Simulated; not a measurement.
Two structures of C2H11NSi, closed shell, reached by relaxing down either side of one saddle point (PBE0-D4/def2-TZVP). Energies are electronic, without zero-point energy. Computed with an electronic-structure code (basis: def2-TZVPP and def2-QZVPP); correlated methods freeze the cores. Extrapolation: Hartree–Fock as exp(−7.88 √X), correlation as X^−2.97. First:

```
atom    x (Å)    y (Å)    z (Å)
 Si1  -1.0945   0.3266   0.1289
  N2   0.2128  -0.6044  -0.4955
  C3   0.6136  -0.5620  -1.8858
  H4  -0.8774   1.7279  -0.3287
  H5  -2.4405  -0.0827  -0.3869
  C6  -1.1004   0.1893   1.9884
  H7   2.3807   0.6376   0.2939
  H8   3.0384   0.9750   0.4163
  H9   0.3937  -1.4953  -0.0589
 H10   0.0173  -1.2125  -2.5394
 H11   0.5130   0.4598  -2.2611
 H12   1.6653  -0.8419  -1.9981
 H13  -1.2437  -0.8471   2.3055
 H14  -0.1604   0.5512   2.4103
 H15  -1.9178   0.7786   2.4112
```

Second:

```csv
atom,x (Å),y (Å),z (Å)
Si1,-0.8263,1.3782,0.4575
N2,0.8104,-1.2053,-0.5125
C3,0.9045,-0.8637,-1.9225
H4,-1.5484,2.6715,0.6556
H5,-1.5591,0.6376,-0.6025
C6,-0.7990,0.4571,2.0848
H7,1.7308,-1.2470,-0.0935
H8,0.5380,1.7221,-0.0227
H9,0.3917,-2.1191,-0.3940
H10,-0.0993,-0.8160,-2.3495
H11,1.3412,0.1321,-2.0233
H12,1.4998,-1.5596,-2.5293
H13,-0.2784,-0.4936,1.9679
H14,-0.2898,1.0454,2.8518
H15,-1.8159,0.2604,2.4324
```

(1) Which bonds change from the first to the second?

(2) Give the saddle point's structure and its height above each. (To be estimated.)

No T1 diagnostic of these runs exceeds 0.011.

## Answers

(1) C₂H₉NSi (CN[SiH2]C) + H₂ → CH₆Si ([CH3][SiH3]) + CH₅N ([CH3][NH2]); bonds formed: Si1–H8, N2–H7; bonds broken: Si1–N2, H7–H8.

(2) The calculation gives: 198.9 kJ/mol above the first and 177.7 kJ/mol above the second (CCSD(T) at an estimated basis limit (MP2 extrapolated from triple and quadruple zeta, plus CCSD(T) − MP2 in triple zeta)).
```xyz
15
angstrom
Si -0.5800 0.5498 0.2577
N 0.5110 -0.7448 -0.5424
C 0.7035 -0.5964 -1.9818
H -0.5667 1.8731 -0.4118
H -1.8680 -0.0411 -0.2939
C -0.8072 0.3977 2.1069
H 1.2809 -0.0960 0.0910
H 1.2741 0.9342 0.6423
H 0.2952 -1.7001 -0.2728
H -0.2462 -0.6499 -2.5193
H 1.1517 0.3834 -2.1641
H 1.3790 -1.3610 -2.3676
H -0.3557 -0.5372 2.4537
H -0.3046 1.2114 2.6304
H -1.8671 0.3769 2.3720
```

Labels in which every atom is bracketed show which atoms are joined, not bond orders.

For scale, one of the runs: CCSD(T)/def2-TZVPP, 289 basis functions, launched by `dft run in.yaml --threads 8 --pin off --events-out ev --progress --plain --max-ram 19148MiB`. Time: 27 s of wall clock on 8 CPU threads of an Intel Xeon 6975P-C; the host was shared. Peak host memory: 9.8 GiB.
